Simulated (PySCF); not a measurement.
## In(SbMe3)Me3: computed shieldings and shifts

In(SbMe3)Me3, C6H18InSb, point group C1.

Geometry (Å), atoms numbered from 1 in this order:
```xyz
26

In    0.015   -0.024   -1.962
Sb    0.029    0.159    1.093
C     1.017    1.638    2.311
C    -1.881    0.196    2.088
C     0.819   -1.592    2.066
H     0.886    1.396    3.375
H     0.590    2.629    2.104
H     2.088    1.656    2.067
H    -2.405    1.130    1.840
H    -2.486   -0.653    1.739
H    -1.743    0.129    3.176
H     0.272   -2.477    1.713
H     1.881   -1.706    1.807
H     0.712   -1.503    3.157
C     2.166   -0.326   -2.210
H     2.400   -0.500   -3.273
H     2.510   -1.205   -1.644
H     2.743    0.552   -1.880
C    -0.885    1.914   -2.417
H    -0.957    2.050   -3.508
H    -0.281    2.743   -2.016
H    -1.901    1.986   -2.001
C    -1.262   -1.806   -1.912
H    -2.241   -1.592   -1.457
H    -0.785   -2.625   -1.351
H    -1.442   -2.166   -2.937
```

GIAO calculations in PySCF 2.14 on the PBE0-D3(BJ)/def2-SVP structure: isolated species, scalar relativity only through the core potential, equivalent atoms averaged; basis pcSseg-1 (def2-TZVP on In, def2-TZVP on Sb).

Task: Give the isotropic shieldings (ppm) with KT2, PBE0.

Result: 
```
                              atoms                        environment    KT2   PBE0
                           C3/C4/C5           carbon bonded to Sb, 3 H  177.7  180.3
                        C15/C19/C23           carbon bonded to In, 3 H  191.5  194.9
    H6/H7/H8/H9/H10/H11/H12/H13/H14  hydrogen on a carbon bonded to Sb  30.43  30.58
H16/H17/H18/H20/H21/H22/H24/H25/H26  hydrogen on a carbon bonded to In  31.35  31.56
                 HOMO–LUMO gap (eV)                                  –   4.39   6.39
```

Task: And the chemical shifts, against references computed in the same way?

Result: 
```csv
atoms,"nucleus, reference",KT2,PBE0
C3/C4/C5,"13C, TMS",5.5,4.1
C15/C19/C23,"13C, TMS",-8.3,-10.5
H6/H7/H8/H9/H10/H11/H12/H13/H14,"1H, TMS",0.75,0.69
H16/H17/H18/H20/H21/H22/H24/H25/H26,"1H, TMS",-0.17,-0.29
```

Task: Which part of the shielding of C3/C4/C5 depends on the functional?

Result: Diamagnetic: KT2 255, PBE0 253 ppm; paramagnetic: KT2 -77, PBE0 -73 ppm.

In, Sb is described by an effective core potential, so it has no shielding of its own here; spin–orbit effects on the atoms bonded to it, which can be large, are absent, and the values of these neighbours are rough.

Of two timed runs behind this (inputs of 26 atoms), the shorter took 1.9 min of wall time and the longer 2 min, on one thread of Arm Neoverse V2. The hosts were shared with other jobs, which can slow a run.
